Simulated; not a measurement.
Task: Charge is removed step by step from the 6d down level of Og, starting from [Rn] 5f14 6d(up 5, down 5) 7s2 7p6. Calculated with a radial shooting solver on a logarithmic mesh with Libxc functionals: non-relativistic Kohn-Sham, PBEsol, spin-polarised, spherical densities, point nucleus; relativity is left out, which matters for an element this heavy. At the starting occupation the eigenvalue is -45.229 eV. Estimate the energy to remove one whole electron from this level, the eigenvalue at the end, and how far E(n) bends from a straight line.

Result: Delta-SCF 51.189 eV; final eigenvalue -57.348 eV; the deviation from the straight line is -1.516 eV at 0.5 electron removed, the largest on the grid computed. Slater's transition state (half an electron removed) gives 51.139 eV. Integrating minus the eigenvalue over the occupation (Janak's theorem) gives 51.189 eV. The mean slope of the eigenvalue, de/dn, is 12.1 eV per electron.

Time and hardware: 5 timed runs behind this took 0.36 to 0.38 s of wall time each (median 0.37 s), on one thread of Arm Neoverse N1. The hosts were shared with other jobs.
